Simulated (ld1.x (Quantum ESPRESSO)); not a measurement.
# Logarithmic derivatives: Lu (Z = 71), ultrasoft

- Element: lutetium (Lu)
- Generator: ld1.x (Quantum ESPRESSO) 7.5
- Type: ultrasoft
- Functional: Wu–Cohen
- Relativity: fully relativistic
- Frozen core: [Kr] 4d10
- Valence charge: 25
- Reference configuration: 4f13.5 5s2 5p6 5d1.5 6s2 6p0
- Partial waves: 5s (bound): rcut 1.55, rcutus 1.90 bohr; 6s (bound): rcut 1.55, rcutus 1.90 bohr; 5p (bound): rcut 1.80, rcutus 2.20 bohr; 6p (bound, empty): rcut 1.80, rcutus 2.20 bohr; 5d (bound): rcut 2.70, rcutus 3.70 bohr; 5d channel at 0.3 Ry: rcut 2.70, rcutus 3.70 bohr; 4f (bound): rcut 0.70, rcutus 0.90 bohr; 4f channel at -0.25 Ry: rcut 0.70, rcutus 0.90 bohr
- Local potential: all-electron potential smoothed inside 2.95 bohr (lloc = -1)
- Core correction: none
- Augmentation charge: PSQ, radius 0.70 bohr

Open shells are filled in proportion to 2j + 1 (rel_dist='average').

The phase is arctan(r·u′/u) with u = r·R(r), unwrapped; energies in Ry, scanned from -7 to 5 Ry. A pole is an energy at which the radial function vanishes at the test radius. The pseudo phase is shifted by a multiple of π to meet the all-electron one at the reference energy, and phase errors are pseudo minus all-electron; the curves can meet again beyond the range given. Levels narrower than the energy grid can be missing from the lists of poles. n/a: not evaluated, since a narrow level or a reset projector energy made the automatic matching unsafe.

```
channel  radius (bohr)  reference energy (Ry)  poles, all-electron      poles, pseudo  unbroken range about the reference energy with phases within 0.05 rad  phase error 1 Ry above the reference energy (rad)
      s           3.98                  -0.36           0.19, 3.73         0.19, 3.72                                                        the whole range                                             +0.000
   p1/2           3.98                  -0.12    -2.81, 0.81, 4.53  -2.81, 0.81, 4.54                                                        the whole range                                             +0.000
   p3/2           3.98                  -0.09    -2.28, 1.01, 4.87  -2.28, 1.01, 4.88                                                        the whole range                                             +0.000
   d3/2           3.98                  -0.19          -0.03, 2.39        -0.03, 2.06                                                              below 0.8                                             -0.032
   d5/2           3.98                  -0.16           0.02, 2.45         0.02, 2.16                                                              below 0.9                                             -0.025
   f5/2           3.98                  -1.03           1.83, 4.78               1.85                                                                    n/a                                                n/a
   f7/2           3.98                  -0.91           1.84, 4.80               1.86                                                              below 2.8                                             +0.000
```

A Bessel basis up to 400 Ry misses an occupied level by 0.03 Ry, so cutoffs and ghosts were not judged.

Phases in the p1/2 channel:

| E (Ry) | all-electron | pseudo |
| --- | --- | --- |
| -7.00 | 1.473 | 1.473 |
| -6.48 | 1.469 | 1.469 |
| -5.96 | 1.465 | 1.465 |
| -5.44 | 1.459 | 1.459 |
| -4.92 | 1.453 | 1.453 |
| -4.40 | 1.446 | 1.446 |
| -3.88 | 1.437 | 1.437 |
| -3.36 | 1.425 | 1.425 |
| -2.84 | 1.376 | 1.376 |
| -2.32 | -1.749 | -1.749 |
| -1.80 | -1.779 | -1.779 |
| -1.28 | -1.831 | -1.831 |
| -0.76 | -1.953 | -1.953 |
| -0.24 | -2.609 | -2.609 |
| 0.28 | -4.445 | -4.445 |
| 0.80 | -4.709 | -4.708 |
| 1.32 | -4.829 | -4.829 |
| 1.84 | -4.994 | -4.993 |
| 2.36 | -5.845 | -5.828 |
| 2.88 | -7.496 | -7.492 |
| 3.40 | -7.719 | -7.718 |
| 3.92 | -7.799 | -7.798 |
| 4.44 | -7.847 | -7.846 |
| 4.96 | -7.886 | -7.886 |

Time and hardware: the calculation behind this needed 3.2 s of wall time on one thread (processor not recorded).
